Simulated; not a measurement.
Two isomers of C2H6BrNSi: A = `C=C(Br)N[SiH3]`, B = `N=C[SiH2]CBr`.

Gas-phase electronic energies from the program, PBE0-D4/def2-TZVP geometries. CBS: MP2 limit from def2 TZ/QZ plus the TZ coupled-cluster correction, frozen cores. DFT in def2-TZVPP. B3LYP here is the variant with VWN-RPA as its local correlation; programs differ in this. For Br outer-core shells are correlated without core-valence functions, which leaves a few kJ/mol of doubt a bond. Scalar relativity is left out up to krypton. One conformer a species, not always the lowest.

A:

```xyz
11

C     1.1807    1.2242    0.1906
C     0.3099    0.8372   -0.7377
Br    0.0888    1.8776   -2.3135
N    -0.5135   -0.2600   -0.6939
Si   -0.7366   -1.2710    0.7023
H     1.3415    0.6187    1.0760
H     1.7437    2.1378    0.0881
H    -0.9795   -0.4838   -1.5566
H     0.5211   -1.9615    1.0910
H    -1.7605   -2.2642    0.2997
H    -1.1956   -0.4550    1.8540
```

B:

```xyz
11

N     1.728    0.835   -0.273
C     1.142    0.490    0.798
Si   -0.692    0.047    0.683
C    -1.052   -0.495   -1.073
Br   -0.276   -2.254   -1.374
H     2.709    1.073   -0.115
H     1.661    0.460    1.768
H    -1.036   -1.021    1.655
H    -1.487    1.266    1.009
H    -2.116   -0.578   -1.291
H    -0.579    0.177   -1.787
```

Question: Which is lower in electronic energy at CCSD(T)/CBS, and by how much? (An estimate is asked.)

Answer: The calculation gave: A, by 44.0 kJ/mol.

Question: Give E(B) − E(A) in kJ/mol with B2PLYP, CCSD/def2-TZVPP, CCSD(T)/def2-TZVPP, PBE-D4, B3LYP, PBE0-D4, B3LYP-D4. (Best estimate.)

Answer: The calculation gave: B2PLYP 49.3, CCSD/def2-TZVPP 41.4, CCSD(T)/def2-TZVPP 42.2, PBE-D4 48.9, B3LYP 49.1, PBE0-D4 50.3, B3LYP-D4 50.3. None reverses the order clearly.

Largest T1 diagnostic: 0.010.

Wall-clock times of runs on species here (11 atoms): PBE-D4/def2-TZVPP single point (2 runs), 3.4 to 3.5 s each; PBE0-D4/def2-TZVPP single point (2 runs), 4.7 to 4.9 s each; B3LYP-D4/def2-TZVPP single point (2 runs), 7.5 to 8 s each; PBE0-D4/def2-TZVP relaxation (2 runs), 55 to 86 s each; CCSD(T)/def2-TZVPP single point (2 runs), 5.7 to 5.9 min each. They ran on 4 threads of Arm Neoverse V1. The hosts were shared with other jobs. The program was a development build.
